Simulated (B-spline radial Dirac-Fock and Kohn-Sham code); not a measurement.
The computed values come from a radial atomic solver: Dirac-Fock ΔSCF + Breit + QED. Free neutral atoms.

**Question.** Order these X-ray lines by photon energy, lowest first.
A. Ce Lγ4
B. At Lη
C. Se Kα2
D. Pb Lβ6
E. Au Lγ3
F. Pa Lβ3

**Answer.** A (6538.1 eV), C (11180.4 eV), D (12135.2 eV), B (12457.2 eV), E (13810.1 eV), F (16933.5 eV).
